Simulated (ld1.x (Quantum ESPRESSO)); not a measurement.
Building the RRKJ potential for indium (revPBE, scalar-relativistic).

indium (In), norm-conserving RRKJ (Kleinman–Bylander form), made with ld1.x (Quantum ESPRESSO) 7.5 (revPBE, scalar-relativistic). Core [Kr] 4d10, reference 5s2 5p0 (charge +1). Waves: 5s (bound): rc 1.60 bohr; 5p (bound, empty): rc 2.40 bohr; 5d channel at 0.05 Ry: rc 2.15 bohr. Local part: the d channel. Core correction: a·sin(br)/r model core, default radius (core density twice the valence density).

Task: Does this generation succeed?

Result: No. ld1.x (Quantum ESPRESSO) 7.5 stopped with "compute_chi: n is too large": the Bessel-function wave could not be built (negative determinant in compute_phi), and the routine for χ then failed on it.

Timing: the run behind this lasted 0.1 s of wall time on one thread (processor not recorded).
